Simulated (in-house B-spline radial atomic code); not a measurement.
The outermost shell (largest non-relativistic mean radius) with and without relativity; Dirac values are averaged over j. Computed with an all-electron radial atomic-structure program (B-spline basis): non-relativistic Hartree-Fock and Dirac-Hartree-Fock, averages of the configuration (point nuclei without relativity, finite nuclei with it).

For ions that NIST doesn't list, the configuration is carried over from the isoelectronic series.

```
ion      configuration  outermost shell  radius non-relativistic (bohr)  radius Dirac (bohr)  radius change (%)  level non-relativistic (eV)  level Dirac (eV)  spin-orbit splitting (eV)
 K+       [Ne] 3s2 3p6               3p                          1.4313               1.4301          -0.083331                      -31.852            -31.84                    0.29926
Zn+      [Ar] 3d10 4s1               4s                          2.5663               2.5256            -1.5885                      -16.645           -16.946                          -
Zr+       [Kr] 4d2 5s1               5s                           3.668               3.5887             -2.164                      -11.737           -12.033                          -
Mo+           [Kr] 4d5               4d                           1.844               1.8669             1.2415                      -15.229           -14.958                     0.2071
Rh+           [Kr] 4d8                ?                               ?                    ?                  ?                            ?                 ?                          ?
Te+  [Kr] 4d10 5s2 5p3                ?                               ?                    ?                  ?                            ?                 ?                          ?
Rg+  [Rn] 5f14 6d9 7s1               7s                          3.3524               2.4506            -26.901                      -13.058           -20.358                          -
```

(1) Fill in the row of Rh+.

(2) Fill in the row of Te+.

Answers

(1) outermost shell: 4d; radius non-relativistic (bohr): 1.5075; radius Dirac (bohr): 1.5228; radius change (%): 1.013; level non-relativistic (eV): -19.570; level Dirac (eV): -19.215; spin-orbit splitting (eV): 0.44504.

(2) outermost shell: 5p; radius non-relativistic (bohr): 2.5259; radius Dirac (bohr): 2.5; radius change (%): -1.0252; level non-relativistic (eV): -17.558; level Dirac (eV): -17.61; spin-orbit splitting (eV): 0.95239.

Cost: 14 timed runs behind this needed 0.03 to 3.8 s of wall time each (median 0.72 s), on one thread (processor not recorded).
